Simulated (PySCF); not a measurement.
Electronic structure of Rn⁺ (radon, charge +1) at the PBE0 level

Configuration: [Xe] 4f14 5d10 6s1 6p5 6d1, one real determinant (an excited configuration). All numbers are calculated (PySCF 2.14, the spin-free X2C one-electron Hamiltonian (Gaussian nucleus), in aug-cc-pwCVTZ-DK3).

```json
{
 "Total energy": "-23558.20 hartree",
 "One-electron energy": "-32086.52 hartree",
 "Hartree (Coulomb) energy": "8958.45 hartree",
 "Exchange-correlation energy": "-430.13 hartree",
 "⟨S²⟩": "3.7524",
 "⟨L²⟩": "7.729",
 "Sum of ⟨r⟩": "50.25 bohr",
 "Sum of ⟨r²⟩": "73.61 bohr²",
 "Traceless quadrupole moment −½Σ⟨3z² − r²⟩ along its main axis": "1.43 e·bohr²",
 "Langevin diamagnetic susceptibility": "-58.3 ×10⁻⁶ cm³/mol",
 "Time after the integrals": "about 22 core-seconds"
}
```

| shell | electrons | mean orbital energy (hartree) | spread (hartree) | rms radius, mean of both spins (bohr) |
| --- | --- | --- | --- | --- |
| 1s α | 1 | -3613.78842 | 0 | 0.0169 |
| 1s β | 1 | -3613.78373 | 0 | 0.0169 |
| 2s α | 1 | -660.02836 | 0 | 0.0683 |
| 2s β | 1 | -660.02545 | 0 | 0.0683 |
| 2p α | 3 | -563.47563 | 0.00225 | 0.0635 |
| 2p β | 3 | -563.47321 | 0.00002 | 0.0635 |
| 3s α | 1 | -163.06322 | 0 | 0.174 |
| 3s β | 1 | -163.05965 | 0 | 0.174 |
| 3p α | 3 | -135.49624 | 0.00405 | 0.178 |
| 3p β | 3 | -135.49349 | 0.00170 | 0.178 |
| 3d α | 5 | -107.44492 | 0.00396 | 0.163 |
| 3d β | 5 | -107.44287 | 0.00195 | 0.163 |
| 4s α | 1 | -39.67650 | 0 | 0.379 |
| 4s β | 1 | -39.67031 | 0 | 0.379 |
| 4p α | 3 | -30.54712 | 0.00799 | 0.405 |
| 4p β | 3 | -30.54234 | 0.00415 | 0.405 |
| 4d α | 5 | -20.03898 | 0.00831 | 0.428 |
| 4d β | 5 | -20.03477 | 0.00485 | 0.428 |
| 4f α | 7 | -8.77217 | 0.00842 | 0.443 |
| 4f β | 7 | -8.76819 | 0.00574 | 0.443 |
| 5s α | 1 | -8.16766 | 0 | 0.816 |
| 5s β | 1 | -8.15189 | 0 | 0.816 |
| 5p α | 3 | -5.46026 | 0.01865 | 0.921 |
| 5p β | 3 | -5.44719 | 0.00742 | 0.921 |
| 5d α | 5 | -2.32465 | 0.02401 | 1.14 |
| 5d β | 5 | -2.30342 | 0.00889 | 1.14 |
| 6s α | 1 | -1.36239 | 0 | 1.93 |
| 6p α | 3 | -0.76682 | 0.04346 | 2.40 |
| 6p β | 2 | -0.68719 | 0 | 2.40 |
| 6d α | 1 | -0.24629 | 0 | 3.89 |

⟨L²⟩ = 7.73 against 12 for a pure F term, so this real determinant mixes terms. Spin-orbit coupling, absent here, splits the open shell strongly. The outer electron is Rydberg-like, and this basis confines it to a smaller radius and binds it less than a complete one would.

Densities and radii are taken from the X2C orbitals without a picture-change correction, which distorts them close to the nucleus.
